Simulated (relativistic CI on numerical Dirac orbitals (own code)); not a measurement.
**Electric-dipole transitions in Cf²⁴⁺**

These numbers are calculated, not measured: Dirac-Coulomb-Breit CI, separate exchange-only KLI orbitals for each configuration, model QED, unscaled Slater integrals (own radial code, finite nucleus).

Configuration list (outside the closed core [Kr] 4d10 4f14): 5s2 5p6 5d6, 5s2 5p6 5d5 5f, 5s2 5p5 5d7, 5s2 5p4 5d8, 5s2 5p6 5d5 6s, 5s2 5p6 5d5 5g, 5s 5p6 5d7, 5s2 5p6 5d5 6p, 5s2 5p6 5d4 6s2, 5s2 5p6 5d4 5f 6s, 5p6 5d8, 5s2 5p6 5d5 6d, 5s2 5p6 5d5 7s, 5s 5p6 5d5 6s2, 5s 5p6 5d6 6s, 5p6 5d7 6s. Levels of other configurations are missing.

| λ vac (Å) | Lower | Upper | A (s⁻¹) | E lower (cm⁻¹) | E upper (cm⁻¹) |
| --- | --- | --- | --- | --- | --- |
| 81.087 | 5s2 5p6 5d6 5D_3 [4] | 5s2 5p6 5d5 5f 3F°_4 [183] | 6.32e+10 | 108810 | 1342052 |
| 81.188 | 5s2 5p6 5d6 5D_3 [4] | 5s2 5p6 5d5 5f 3F°_4 [180] | 3.22e+10 | 108810 | 1340515 |
| 81.732 | 5s2 5p6 5d6 3G_5 [7] | 5s2 5p6 5d5 5f 3H°_5 [195] | 3.69e+10 | 132993 | 1356505 |
| 81.896 | 5s2 5p6 5d6 5D_3 [4] | 5s2 5p6 5d5 5f 3D°_3 [169] | 5.93e+10 | 108810 | 1329871 |
| 82.020 | 5s2 5p6 5d6 3G_5 [7] | 5s2 5p6 5d5 5f 3I°_6 [193] | 4.18e+10 | 132993 | 1352213 |
| 82.201 | 5s2 5p6 5d6 3H_6 [8] | 5s2 5p6 5d5 5f 3I°_6 [193] | 2.91e+10 | 135676 | 1352213 |
| 82.269 | 5s2 5p6 5d6 5D_4 [5] | 5s2 5p6 5d5 5f 3D°_3 [169] | 4.85e+10 | 114347 | 1329871 |
| 82.309 | 5s2 5p6 5d6 5D_4 [5] | 5s2 5p6 5d5 5f 5G°_5 [168] | 5.27e+10 | 114347 | 1329282 |
| 82.399 | 5s2 5p6 5d6 3D_3 [10] | 5s2 5p6 5d5 5f 3H°_4 [198] | 4.88e+10 | 146349 | 1359957 |
| 82.581 | 5s2 5p6 5d6 5D_4 [5] | 5s2 5p6 5d5 5f 3F°_4 [160] | 4.41e+10 | 114347 | 1325277 |
| 82.800 | 5s2 5p6 5d6 3F_4 [1] | 5s2 5p6 5d5 5f 3G°_5 [67] | 7.52e+10 | 0 | 1207734 |
| 82.900 | 5s2 5p6 5d6 3H_6 [8] | 5s2 5p6 5d5 5f 3L°_7 [182] | 9.49e+10 | 135676 | 1341944 |
| 83.325 | 5s2 5p6 5d6 3G_5 [7] | 5s2 5p6 5d5 5f 3I°_6 [172] | 2.48e+10 | 132993 | 1333114 |
| 83.358 | 5s2 5p6 5d6 3D_3 [10] | 5s2 5p6 5d5 5f 3F°_3 [186] | 5.07e+10 | 146349 | 1345996 |
| 83.512 | 5s2 5p6 5d6 3H_6 [8] | 5s2 5p6 5d5 5f 3I°_6 [172] | 3.60e+10 | 135676 | 1333114 |
| 83.713 | 5s2 5p6 5d6 3P_2 [2] | 5s2 5p6 5d5 5f 3G°_3 [68] | 6.25e+10 | 13493 | 1208045 |
| 83.780 | 5s2 5p6 5d6 3H_6 [8] | 5s2 5p6 5d5 5f 5G°_5 [168] | 5.10e+10 | 135676 | 1329282 |
| 83.873 | 5s2 5p6 5d6 3G_5 [7] | 5s2 5p6 5d5 5f 3F°_4 [160] | 5.78e+10 | 132993 | 1325277 |
| 84.127 | 5s2 5p6 5d6 3H_6 [8] | 5s2 5p6 5d5 5f 3H°_5 [158] | 4.24e+10 | 135676 | 1324349 |
| 84.132 | 5s2 5p6 5d6 3P_2 [2] | 5s2 5p6 5d5 5f 5D°_2 [65] | 6.00e+10 | 13493 | 1202102 |
| 84.780 | 5s2 5p6 5d6 3F_4 [1] | 5s2 5p6 5d5 5f 5F°_4 [56] | 4.93e+10 | 0 | 1179526 |
| 84.842 | 5s2 5p6 5d6 3G_5 [7] | 5s2 5p6 5d5 5f 5H°_5 [142] | 2.86e+10 | 132993 | 1311656 |
| 85.149 | 5s2 5p6 5d6 3G_5 [7] | 5s2 5p6 5d5 5f 5F°_4 [136] | 3.99e+10 | 132993 | 1307407 |
| 86.531 | 5s2 5p6 5d6 3F_4 [1] | 5s2 5p5 5d7 3D°_3 [49] | 4.81e+10 | 0 | 1155651 |
| 87.412 | 5s2 5p6 5d6 3F_4 [1] | 5s2 5p6 5d5 5f 3H°_4 [46] | 1.87e+10 | 0 | 1144012 |
| 89.451 | 5s2 5p6 5d6 3H_6 [8] | 5s2 5p6 5d5 5f 3H°_5 [88] | 2.98e+10 | 135676 | 1253611 |
| 89.764 | 5s2 5p6 5d6 3F_4 [1] | 5s2 5p5 5d7 3D°_3 [43] | 4.41e+10 | 0 | 1114036 |
| 91.483 | 5s2 5p6 5d6 3F_4 [1] | 5s2 5p5 5d7 3F°_4 [40] | 1.89e+10 | 0 | 1093097 |
| 91.653 | 5s2 5p6 5d6 3H_6 [8] | 5s2 5p5 5d7 3H°_6 [75] | 2.25e+10 | 135676 | 1226743 |
| 92.692 | 5s2 5p6 5d6 3G_5 [7] | 5s2 5p5 5d7 3H°_5 [71] | 2.00e+10 | 132993 | 1211839 |

Terms are leading LS components. Brackets give the number of a level in order of energy, since labels repeat. The list gives strong lines, with weight on those to low levels, without lines whose two gauges differ by over a factor of 2.5, among the lowest 200 of 2842 levels, so that lines to higher ones, which can be the strongest, are missing. Levels whose partners in the same complex of configurations lie outside the list can be far off, and so can their lines. Rates are taken at the computed energies, electric ones in the length gauge.

At this charge energies of transitions that change n are usually good to better than 1 %, and those within a shell (Δn = 0) to a few per cent. Terms inside the open d or f shell come out 10 to 20 % too wide with unscaled integrals.

LS names give the leading component of a level, which can be under half, so a name can repeat, a term be missing and a line seem to break the LS rules.

The calculation behind this took 1.7 s (wall time) on one thread (processor not recorded).
